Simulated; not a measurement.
A set of 12 reactions (isomerisation), with CCSD(T)/CBS values in kJ/mol:

```json
{"reaction": "`CN(C)[Si]N` → `NC(N)=C[SiH3]`", "ΔE": "91.1"}
{"reaction": "`C[Se][SiH2]O` → `OC[SiH2][SeH]`", "ΔE": "158.9"}
{"reaction": "`C=C(C)CC(C)(C)C` → `C[C@H]1CC[C@@H](C)CC1`", "ΔE": "-75.2"}
{"reaction": "`C=NC[O][SbH2]` → `[CH3][Sb]1[NH]C[O]1`", "ΔE": "-99.2"}
{"reaction": "`[SiH3]SCS` → `SC[SiH2]S`", "ΔE": "-54.5"}
{"reaction": "`NC1=C[SiH2]1` → `NC#C[SiH3]`", "ΔE": "-11.5"}
{"reaction": "`[SiH3][CH]1[NH][GeH2]1` → `[CH2]1[SiH2][NH][GeH2]1`", "ΔE": "-236.0"}
{"reaction": "`O=CC[SiH2]O` → `CC(=O)O[SiH3]`", "ΔE": "-12.9"}
{"reaction": "`OCSC[SiH3]` → `CO[SiH2]SC`", "ΔE": "-187.1"}
{"reaction": "`[SiH3]/C=[CH]\\[GaH2]` → `C1[CH2][GaH][SiH2]1`", "ΔE": "-40.5"}
{"reaction": "`NC1=C[SiH2]1` → `[SiH3]C1C=N1`", "ΔE": "67.7"}
{"reaction": "`FC1(F)C=CC1` → `C=C(F)/C=C/F`", "ΔE": "-6.2"}
```

Calculated with an electronic-structure code (gas phase, PBE0-D4/def2-TZVP geometries, no zero-point term in ΔE). CBS: MP2 limit from def2 TZ/QZ plus the TZ coupled-cluster correction, frozen cores. Double bonds are as drawn, so ΔE can hold a change between cis and trans. Functionals use def2-TZVPP. B3LYP here is the variant with VWN-RPA as its local correlation; programs differ in this. Elements past krypton have def2 core potentials. For Ga, Ge, Sb, Se outer-core shells are correlated without core-valence functions, which leaves a few kJ/mol of doubt a bond. Scalar relativity is left out up to krypton. One conformer a species, not always the lowest.

Question: Give the mean, mean absolute and largest difference (level minus CCSD(T)/CBS, kJ/mol) for: r2SCAN-D4, PBE0-D4, ωB97X-V, ωB97M-V, PBE, B3LYP, MP2/def2-TZVPP, SCS-MP2/def2-TZVPP, CCSD/def2-TZVPP, HF/def2-QZVPP, SCS-MP2/def2-QZVPP, HF/CBS(def2), MP2/CBS(def2), CCSD/CBS(def2). (Best estimate.)

Answer: Computed: 
| level | mean | mean absolute | largest |
| --- | --- | --- | --- |
| r2SCAN-D4 | -1.1 | 8.1 | -21.6 |
| PBE0-D4 | -0.9 | 10.3 | 21.4 |
| ωB97X-V | -1.8 | 7.4 | -13.6 |
| ωB97M-V | 0.5 | 4.6 | 11.9 |
| PBE | 0.9 | 12.4 | -19.9 |
| B3LYP | -0.4 | 9.7 | 28.4 |
| MP2/def2-TZVPP | -1.7 | 3.8 | 8.8 |
| SCS-MP2/def2-TZVPP | -1.7 | 4.9 | -12.0 |
| CCSD/def2-TZVPP | -1.1 | 4.6 | 15.7 |
| HF/def2-QZVPP | -4.8 | 16.7 | 39.7 |
| SCS-MP2/def2-QZVPP | -1.6 | 4.1 | -9.0 |
| HF/CBS(def2) | -4.8 | 16.6 | 39.4 |
| MP2/CBS(def2) | -1.5 | 6.1 | -20.4 |
| CCSD/CBS(def2) | -1.0 | 2.1 | -5.8 |

The largest T1 diagnostic in the set is 0.014, for `CC(=O)O[SiH3]` (customary mark 0.02).

CCSD(T)/CBS is a level of theory with its own doubt, and the functionals carry their triple-zeta basis error, so these figures describe this set and don't rank the functionals.

Wall-clock times of runs on species here (9 to 24 atoms): PBE0-D4/def2-TZVPP single point (23 runs), 2.1 to 20 s each on 2 to 4 threads, plus one NVIDIA H100 GPU for 3 of the runs; B97M-V/def2-TZVPP single point (16 runs), 5.5 to 16 s each on 2 to 4 threads, plus one NVIDIA H100 GPU for 3 of the runs; MP2/def2-QZVPP single point (23 runs), 16 to 35 s each on 2 to 4 threads, plus one NVIDIA H100 GPU for 3 of the runs; PBE0-D4/def2-TZVP vibrational analysis (14 runs), 98 s to 4.2 min each on 2 to 4 threads, plus one NVIDIA H100 GPU for one of the runs. They ran on various AMD EPYC, Arm Neoverse and Intel Xeon processors (where recorded). Some hosts and some GPUs were shared, and the program was a development build.
